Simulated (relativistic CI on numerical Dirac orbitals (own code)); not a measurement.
**Calculated levels, Sg86+**

Calculated at this level of theory: Dirac-Coulomb-Breit CI, KLI orbitals optimised for each configuration, model QED (radiative potential, 1s self-energy scaled to tabulated hydrogen-like ionisation energies), unscaled Slater integrals (own radial code, finite nucleus).

Configurations in the expansion (outside the closed core [Ne]): 3s2.3p6.3d2, 3s2.3p5.3d3, 3s.3p6.3d3, 3s2.3p6.3d.4s, 3s2.3p6.3d.4p, 3s2.3p6.3d.4d, 3s2.3p5.3d2.4s, 3s2.3p6.3d.4f, 3s2.3p5.3d2.4p, 3s2.3p6.4s2, 3s2.3p5.3d2.4d, 3s2.3p6.4s.4p, 3s2.3p6.3d.5s, 3s.3p6.3d2.4s, 3s2.3p6.3d.5p, 3s2.3p6.4p.4d, 3s2.3p6.3d.5d, 3s.3p6.3d2.4p, 3s2.3p6.3d.5f, 3s2.3p6.3d.5g, 3s2.3p6.3d.6p, 3s2.3p6.3d.6f, 3p6.3d4, 3p5.3d5, 3p5.3d4.4s, 3s2.3p6.4s.4d, 3s2.3p5.4s2.4d, 3s2.3p6.4p2, 3s2.3p5.4s.4p2, 3p6.3d3.4s, 3p5.3d3.4s2, 3s.3p6.3d.4s2, 3s.3p6.4s2.4p, 3s.3p6.4s2.4d. Double excitations out of closed p, d and f shells are left out; levels of such configurations are missing from the list, as are those of other unlisted configurations, and high levels can miss mixing partners. These lack a partner that the ground configuration has and come out too high: 3s2.3p5.3d2.4p, 3s2.3p5.3d2.4d.

The lowest level is 3s2.3p6.3d2 3F_2, with 69 % of that term; Hund's rules for 3s2.3p6.3d2 give 3F with J = 2, in agreement.

| No. | Configuration | Term | J | E (eV) | % | Next component (%) | Landé g | jj configuration (%) |
| --- | --- | --- | --- | --- | --- | --- | --- | --- |
| 1 | 3s2.3p6.3d2 | 3F | 2 | 0.00 | 69 | 27 1D | 0.761 | 3d3/2^2 (100) |
| 2 | 3s2.3p6.3d2 | 3P | 0 | 41.22 | 63 | 37 1S |  | 3d3/2^2 (100) |
| 3 | 3s2.3p6.3d2 | 3F | 3 | 396.02 | 100 |  | 1.055 | 3d3/2 3d5/2 (100) |
| 4 | 3s2.3p6.3d2 | 3P | 2 | 412.73 | 50 | 26 1D | 1.143 | 3d3/2 3d5/2 (100) |
| 5 | 3s2.3p6.3d2 | 1G | 4 | 417.26 | 77 | 23 3F | 1.028 | 3d3/2 3d5/2 (100) |
| 6 | 3s2.3p6.3d2 | 3P | 1 | 422.77 | 100 |  | 1.475 | 3d3/2 3d5/2 (100) |
| 7 | 3s2.3p5.3d3 | 3D° | 2 | 445.17 | 28 | 16 3F° | 1.050 | 3p3/2^3 3d3/2^3 (100) |
| 8 | 3s2.3p5.3d3 | 3P° | 1 | 457.61 | 25 | 23 3D° | 1.025 | 3p3/2^3 3d3/2^3 (99) |
| 9 | 3s2.3p5.3d3 | 3F° | 3 | 460.06 | 26 | 19 3G° | 1.036 | 3p3/2^3 3d3/2^3 (100) |
| 10 | 3s2.3p5.3d3 | 3P° | 0 | 461.03 | 53 | 39 5D° |  | 3p3/2^3 3d3/2^3 (100) |
| 11 | 3s2.3p6.3d2 | 3F | 4 | 804.33 | 77 | 23 1G | 1.167 | 3d5/2^2 (100) |
| 12 | 3s2.3p6.3d2 | 1D | 2 | 820.01 | 48 | 45 3P | 1.178 | 3d5/2^2 (100) |
| 13 | 3s2.3p5.3d3 | 5F° | 3 | 825.00 | 37 | 23 3D° | 1.229 | 3p3/2^3 3d3/2^2 3d5/2 (100) |
| 14 | 3s2.3p5.3d3 | 5G° | 4 | 833.19 | 33 | 24 3F° | 1.159 | 3p3/2^3 3d3/2^2 3d5/2 (100) |
| 15 | 3s2.3p5.3d3 | 3P° | 2 | 836.71 | 22 | 21 5S° | 1.343 | 3p3/2^3 3d3/2^2 3d5/2 (100) |
| 16 | 3s2.3p5.3d3 | 3H° | 6 | 841.73 | 41 | 27 3I° | 1.077 | 3p3/2^3 3d3/2^2 3d5/2 (100) |
| 17 | 3s2.3p5.3d3 | 5D° | 2 | 843.83 | 38 | 23 3F° | 1.208 | 3p3/2^3 3d3/2^2 3d5/2 (99) |
| 18 | 3s2.3p5.3d3 | 3G° | 5 | 844.17 | 34 | 33 3H° | 1.108 | 3p3/2^3 3d3/2^2 3d5/2 (100) |
| 19 | 3s2.3p5.3d3 | 5D° | 1 | 844.93 | 39 | 34 3D° | 0.981 | 3p3/2^3 3d3/2^2 3d5/2 (100) |
| 20 | 3s2.3p5.3d3 | 3G° | 3 | 847.82 | 42 | 18 3D° | 1.036 | 3p3/2^3 3d3/2^2 3d5/2 (100) |
| 21 | 3s2.3p5.3d3 | 3H° | 4 | 847.87 | 26 | 26 3F° | 1.023 | 3p3/2^3 3d3/2^2 3d5/2 (100) |
| 22 | 3s2.3p5.3d3 | 5D° | 0 | 848.67 | 42 | 39 3P° |  | 3p3/2^3 3d3/2^2 3d5/2 (99) |
| 23 | 3s2.3p5.3d3 | 3G° | 4 | 857.55 | 37 | 24 3F° | 1.071 | 3p3/2^3 3d3/2^2 3d5/2 (100) |
| 24 | 3s2.3p6.3d2 | 1S | 0 | 859.20 | 63 | 37 3P |  | 3d5/2^2 (100) |
| 25 | 3s2.3p5.3d3 | 3D° | 2 | 862.00 | 34 | 24 5D° | 1.190 | 3p3/2^3 3d3/2^2 3d5/2 (100) |
| 26 | 3s2.3p5.3d3 | 3S° | 1 | 864.15 | 31 | 25 3P° | 1.615 | 3p3/2^3 3d3/2^2 3d5/2 (100) |
| 27 | 3s2.3p5.3d3 | 3G° | 3 | 865.33 | 27 | 25 3F° | 1.096 | 3p3/2^3 3d3/2^2 3d5/2 (99) |
| 28 | 3s2.3p5.3d3 | 1H° | 5 | 868.75 | 33 | 30 3G° | 1.041 | 3p3/2^3 3d3/2^2 3d5/2 (100) |
| 29 | 3s2.3p5.3d3 | 3F° | 4 | 893.30 | 48 | 18 5D° | 1.186 | 3p3/2^3 3d3/2^2 3d5/2 (100) |
| 30 | 3s2.3p5.3d3 | 3P° | 2 | 900.36 | 26 | 23 3D° | 1.130 | 3p3/2^3 3d3/2^2 3d5/2 (100) |
| 31 | 3s2.3p5.3d3 | 3G° | 3 | 911.44 | 50 | 29 1F° | 0.897 | 3p3/2^3 3d3/2^2 3d5/2 (99) |
| 32 | 3s2.3p5.3d3 | 3D° | 1 | 912.21 | 47 | 17 1P° | 0.692 | 3p3/2^3 3d3/2^2 3d5/2 (99) |
| 33 | 3s2.3p5.3d3 | 3F° | 2 | 915.63 | 46 | 24 1D° | 0.869 | 3p3/2^3 3d3/2^2 3d5/2 (100) |
| 34 | 3s2.3p5.3d3 | 3D° | 3 | 918.49 | 42 | 18 1F° | 1.168 | 3p3/2^3 3d3/2^2 3d5/2 (100) |
| 35 | 3s2.3p5.3d3 | 3D° | 1 | 958.02 | 34 | 33 1P° | 1.004 | 3p3/2^3 3d3/2^2 3d5/2 (99) |
| 36 | 3s2.3p5.3d3 | 5F° | 4 | 1222.63 | 35 | 23 5D° | 1.230 | 3p3/2^3 3d3/2 3d5/2^2 (100) |
| 37 | 3s2.3p5.3d3 | 5G° | 5 | 1228.43 | 51 | 18 5F° | 1.198 | 3p3/2^3 3d3/2 3d5/2^2 (100) |
| 38 | 3s2.3p5.3d3 | 5G° | 6 | 1233.06 | 47 | 22 3I° | 1.157 | 3p3/2^3 3d3/2 3d5/2^2 (100) |
| 39 | 3s2.3p5.3d3 | 3D° | 2 | 1235.07 | 31 | 30 3F° | 1.149 | 3p3/2^3 3d3/2 3d5/2^2 (100) |
| 40 | 3s2.3p5.3d3 | 3I° | 7 | 1241.74 | 100 |  | 1.115 | 3p3/2^3 3d3/2 3d5/2^2 (100) |
| 41 | 3s2.3p5.3d3 | 3G° | 5 | 1246.72 | 37 | 30 3H° | 1.135 | 3p3/2^3 3d3/2 3d5/2^2 (100) |
| 42 | 3s2.3p5.3d3 | 3G° | 3 | 1248.11 | 24 | 22 1F° | 1.133 | 3p3/2^3 3d3/2 3d5/2^2 (100) |
| 43 | 3s2.3p5.3d3 | 3F° | 4 | 1248.36 | 29 | 27 5D° | 1.193 | 3p3/2^3 3d3/2 3d5/2^2 (100) |
| 44 | 3s2.3p5.3d3 | 3P° | 1 | 1250.05 | 60 | 21 5D° | 1.477 | 3p3/2^3 3d3/2 3d5/2^2 (100) |
| 45 | 3s2.3p5.3d3 | 3D° | 2 | 1251.02 | 32 | 16 5P° | 1.372 | 3p3/2^3 3d3/2 3d5/2^2 (100) |

Energies count from the lowest computed level; ° marks odd parity. Filled j subshells are mostly left out of the jj labels.

The mean weight of the leading LS term, summed over parents, in these 45 levels is 45 %, and that of the leading jj configuration (from the same eigenvectors) 100 %, so jj coupling describes them better and the LS labels are nominal.

At this charge energies of transitions that change n are usually good to better than 1 %, and those within a shell (Δn = 0) to a few per cent.

LS names give the leading component of a level, which can be under half, so a name can repeat, a term be missing and a line seem to break the LS rules.

Timing: the calculation behind this took 5.2 s of wall time on one thread of Intel Xeon Platinum 8259CL (Skylake/Cascade Lake). The host was shared with other jobs.
